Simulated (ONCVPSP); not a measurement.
# What one change does to a pseudopotential (Lr (Z = 103), ONCV)

Lr (Z = 103), optimised norm-conserving Vanderbilt (ONCV), made with ONCVPSP 4.0.1 (LDA (Perdew-Wang 92), fully relativistic). Core [Xe] 4f14, reference 5d10 5f14 6s2 6p6 7s2 7p1. Waves: 6s+7s: rc 2.10 bohr, ncon 3, nbas 7, qcut 6.6 1/bohr, 2 projectors; 6p+7p: rc 2.40 bohr, ncon 4, nbas 7, qcut 6.2 1/bohr, 2 projectors; 5d: rc 1.20 bohr, ncon 4, nbas 8, qcut 12.1 1/bohr, 2 projectors, debl 3.6 Ha; 5f: rc 1.20 bohr, ncon 5, nbas 9, qcut 17.1 1/bohr, 2 projectors, debl 2.1 Ha. Local part: polynomial inside 1.05 bohr (lpopt 5, dvloc0 2 Ha). Core correction: Teter function, fcfact 4.75, rcfact 1.3.

Open shells are filled in proportion to 2j + 1.

In the d channel the program set the typed energies aside and used -5.608, 0.250 Ha (j = l + 1/2; the other j can differ).

All-electron outer shells of the reference configuration (LDA (PZ), scalar-relativistic, ld1.x):

```tsv
shell	level (eV)	outermost node (bohr)	outermost maximum (bohr)
5p	-321.82	0.34	0.58
5d	-160.58	0.36	0.64
6s	-73.99	0.62	1.07
6p	-32.61	0.72	1.32
5f	-14.47	0.35	0.76
7s	-6.82	1.40	2.79
7p	-1.99	1.84	4.22
```

Change: all radii but the core radius scaled by about 0.91 (s 1.92, p 2.18, d 1.10, f 1.10 bohr); local potential polynomial inside 0.96 bohr (lpopt 5, dvloc0 2 Ha).

Cutoffs: the cutoffs (Ha) at which the residual kinetic energy of the hardest occupied pseudo-wave falls to 1 and 0.1 mHa per electron; they do not see the model core or the augmentation charge, which bear on the density cutoff. Errors are all-electron minus pseudo energies relative to the spin-unpolarised reference configuration.

Task: How do hardness, ghosts and transferability respond?

Result: The potential gets neither clearly harder nor softer (95 Ha and 108 Ha → 102 Ha and 116 Ha); both files keep a bound ghost (p, s); the lowest positive-energy flag moves from p1/2 at 49.9 eV to none; of the 3 tests that both files solve, the error grows in 0 and shrinks in 1 by more than 15 % and 0.3 meV (median size 0.4 → 0.5 meV).

```tsv
quantity	base	changed
cutoff, loose	95 Ha	102 Ha
cutoff, tight	108 Ha	116 Ha
loose cutoff by channel	s 13 Ha, p 11 Ha, d 63 Ha, f 95 Ha	s 15 Ha, p 12 Ha, d 65 Ha, f 102 Ha
bound ghosts	s, p3/2	s, p3/2, p1/2
GHOST(+) flags under 300 eV	p1/2 at 49.9 eV	none
tests with a reliable result	3 of 4	3 of 4
error for 5d10 5f14 6s2 6p6 7s2 7p0, meV [ΔE 4.14 eV]	0.0	0.0
error for 5d10 5f14 6s2 6p6 7s1 7p0, meV [ΔE 19.30 eV]	+0.4	+0.5
error for 5d10 5f13 6s2 6p6 6d1 7s2 7p1, meV [ΔE 12.84 eV]	+93	+32
rms error of d²Exc/dni dnj with the model core, mHa	3.46	3.41
```

 A true bound ghost makes a file unfit for plane-wave use even where its test errors are small: the radial tests pick states by their node count and pass the ghost by.

Time and hardware: two timed runs behind this needed 13 s of wall time each, on one thread (processor not recorded).
